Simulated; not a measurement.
Input:

```yaml
crystal:
  periodic: [false, false, false]
  atoms:
    - { symbol: Al, position_ang: [0.0, 0.0, 0.0] }
    - { symbol: F, position_ang: [0.0, 0.0, 2.04] }
    - { symbol: Cl, position_ang: [1.9312, 0.0, -1.115] }
    - { symbol: O, position_ang: [-1.5415, 0.0, -0.89] }
    - { symbol: H, position_ang: [-2.0512, -0.8467, -0.6815] }
    - { symbol: H, position_ang: [0.3912, -1.7212, 0.5865] }
    - { symbol: H, position_ang: [0.2929, -1.2885, 1.5347] }
basis:
  gaussian: { orbitals: def2-SVP }
hamiltonian:
  xc: r2scan
relax:
  f_tol: 0.15
  max_steps: 25
  restrain:
    - { distance: [0, 5], at: 2.76, k: 30.0 }
    - { distance: [6, 1], at: 2.12, k: 30.0 }
    - { distance: [0, 1], at: 1.69, k: 30.0 }
    - { distance: [6, 5], at: 0.66, k: 30.0 }
```

Run as:

```bash
$ dft run input.yaml --threads 2 --pin off --max-ram 3072MiB --backend cpu --events-out ev --progress --plain --runs-dir out
```

Hardware: 2 threads of Arm Neoverse V1, on a shared host.

Task: Roughly how long does this run take, and how much memory?

Result: 26 s, with a peak of 0.16 GiB, for 9 ionic steps.
